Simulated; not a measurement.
Values are calculated unless marked as measured or tabulated.
Cf IV, configuration [Rn] 5f9 (the NIST ground configuration). Level of theory: Dirac Kohn-Sham, PBE, spin-unpolarised, spherical densities, finite nucleus; open shells fill j = l - 1/2 first; Fermi nuclear charge, rms radius 5.84 fm (estimated from 0.836 A^(1/3) + 0.57 fm) (a radial shooting solver on a logarithmic mesh with Libxc functionals).

Unscreened Slater integrals over Kohn-Sham orbitals (cm^-1). Large and small components are both included. Empty in this configuration: 6d3/2.

F0(5f7/2,5f7/2): 174590
F2(5f7/2,5f7/2): 86252
F4(5f7/2,5f7/2): 56152
F6(5f7/2,5f7/2): 41168
F0(5f7/2,5f5/2): 176990
F2(5f7/2,5f5/2): 87500
F4(5f7/2,5f5/2): 57001
G2(5f7/2,5f5/2): 87367
G4(5f7/2,5f5/2): 56931
G6(5f7/2,5f5/2): 41757
F0(5f7/2,6p3/2): 135000
F2(5f7/2,6p3/2): 58270
G2(5f7/2,6p3/2): 36845
G4(5f7/2,6p3/2): 27381
F0(5f7/2,6p1/2): 150640
G4(5f7/2,6p1/2): 37657
F0(5f7/2,6d3/2): 104870
F2(5f7/2,6d3/2): 35503
G3(5f7/2,6d3/2): 15562
G5(5f7/2,6d3/2): 11740
F0(5f5/2,5f5/2): 179490
F2(5f5/2,5f5/2): 88870
F4(5f5/2,5f5/2): 57950
F0(5f5/2,6p3/2): 135980
F2(5f5/2,6p3/2): 57687
G2(5f5/2,6p3/2): 35223
G4(5f5/2,6p3/2): 26367
F0(5f5/2,6p1/2): 152030
G2(5f5/2,6p1/2): 50601
F0(5f5/2,6d3/2): 105310
F2(5f5/2,6d3/2): 34721
G1(5f5/2,6d3/2): 19128
G3(5f5/2,6d3/2): 14607
F0(6p3/2,6p3/2): 118480
F2(6p3/2,6p3/2): 64981
F0(6p3/2,6p1/2): 126810
G2(6p3/2,6p1/2): 64152
F0(6p3/2,6d3/2): 97681
F2(6p3/2,6d3/2): 48769
G1(6p3/2,6d3/2): 56731
G3(6p3/2,6d3/2): 35497
F0(6p1/2,6p1/2): 138160
F0(6p1/2,6d3/2): 101520
G1(6p1/2,6d3/2): 43684
F0(6d3/2,6d3/2): 85883
F2(6d3/2,6d3/2): 46155

Time and hardware: the run behind this took 0.19 s of wall time on one thread (processor not recorded).
